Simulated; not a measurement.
Results of a calculation; reference values are marked as such.
Cr, configuration [Ar] 3d5 4s1. Code: a radial shooting solver on a logarithmic mesh with Libxc functionals. Model: non-relativistic Kohn-Sham, r2SCAN, spin-polarised, spherical densities, point nucleus; open shells are filled with parallel spins first; meta-GGA in the generalised Kohn-Sham scheme.

Normalised radial functions P(r) = r R(r), r in bohr:

| r | 3s up | 3s down | 4s up |
|---|---|---|---|
| 0.002394 | 0.0578 | 0.0574 | 0.0146 |
| 0.003143 | 0.0745 | 0.0739 | 0.0189 |
| 0.004125 | 0.0954 | 0.0947 | 0.0242 |
| 0.005415 | 0.1213 | 0.1204 | 0.0308 |
| 0.007107 | 0.1527 | 0.1515 | 0.0387 |
| 0.009329 | 0.1895 | 0.1881 | 0.0480 |
| 0.01224 | 0.2308 | 0.2290 | 0.0585 |
| 0.01607 | 0.2739 | 0.2718 | 0.0694 |
| 0.02127 | 0.3145 | 0.3121 | 0.0797 |
| 0.02791 | 0.3410 | 0.3384 | 0.0864 |
| 0.03664 | 0.3410 | 0.3383 | 0.0863 |
| 0.04809 | 0.2968 | 0.2945 | 0.0750 |
| 0.06312 | 0.1911 | 0.1895 | 0.0480 |
| 0.08285 | 0.0147 | 0.0144 | 0.0030 |
| 0.1088 | -0.2190 | -0.2176 | -0.0564 |
| 0.1427 | -0.4575 | -0.4542 | -0.1164 |
| 0.1874 | -0.6052 | -0.6003 | -0.1521 |
| 0.2459 | -0.5489 | -0.5432 | -0.1339 |
| 0.3228 | -0.2223 | -0.2174 | -0.0451 |
| 0.4237 | 0.3174 | 0.3185 | 0.0953 |
| 0.5562 | 0.8646 | 0.8627 | 0.2231 |
| 0.73 | 1.1578 | 1.1546 | 0.2521 |
| 0.9582 | 1.0720 | 1.0719 | 0.1325 |
| 1.258 | 0.7292 | 0.7321 | -0.1026 |
| 1.664 | 0.3548 | 0.3586 | -0.3665 |
| 2.184 | 0.1236 | 0.1257 | -0.5481 |
| 2.867 | 0.0288 | 0.0288 | -0.5948 |
| 3.763 | 0.0041 | 0.0039 | -0.5017 |
| 4.94 | 0.0003 | 0.0003 | -0.3267 |
| 6.484 | 0.0000 | 0.0000 | -0.1569 |
| 8.511 | 0.0000 | 0.0000 | -0.0527 |
| 11.17 | 0.0000 | 0.0000 | -0.0116 |

3s up: eigenvalue -76.285 eV, 2 radial nodes at r = 0.0844, 0.364 bohr, <r> = 0.911 bohr, 90 % of the charge inside 1.37 bohr. 3s down: eigenvalue -70.638 eV, 2 radial nodes at r = 0.0844, 0.364 bohr, <r> = 0.914 bohr, 90 % of the charge inside 1.37 bohr. 4s up: eigenvalue -4.607 eV, 3 radial nodes at r = 0.0841, 0.355, 1.13 bohr, <r> = 3.33 bohr, 90 % of the charge inside 5.05 bohr.

Time and hardware: the run behind this took 0.17 s (wall time) on one thread (processor not recorded).
